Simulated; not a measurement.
Charge is removed step by step from the 5s level of neutral darmstadtium, starting from [Rn] 5f14 6d9 7s1. All-electron calculation, scalar-relativistic Kohn-Sham, SCAN, spin-unpolarised, spherical densities, finite nucleus; meta-GGA in the generalised Kohn-Sham scheme; Fermi nuclear charge, rms radius 6.05 fm (estimated from 0.836 A^(1/3) + 0.57 fm). Program: a radial shooting solver on a logarithmic mesh with Libxc functionals.

removed (e)  E - E(0) (eV)  eigenvalue (eV)  E minus straight line (eV)
0                    0.000          -706.07                       0.000
0.25                176.92          -711.76                      -2.197
0.5                 355.29          -717.60                      -2.952
0.75                535.13          -723.58                      -2.232
1                   716.48          -729.69                       0.000

Removing the whole electron costs 716.48 eV by Delta-SCF, against 706.07 eV from minus the eigenvalue at the starting occupation. Slater's transition state (half an electron removed) gives 717.60 eV. Integrating minus the eigenvalue over the occupation (Janak's theorem) gives 717.70 eV. In this scalar-relativistic scheme the density is built from large components alone, so the theorem holds only approximately. The mean slope of the eigenvalue, de/dn, is 23.6 eV per electron.

Time and hardware: 5 timed runs behind this needed 0.19 to 0.32 s of wall time each (median 0.27 s), on one thread (processor not recorded).
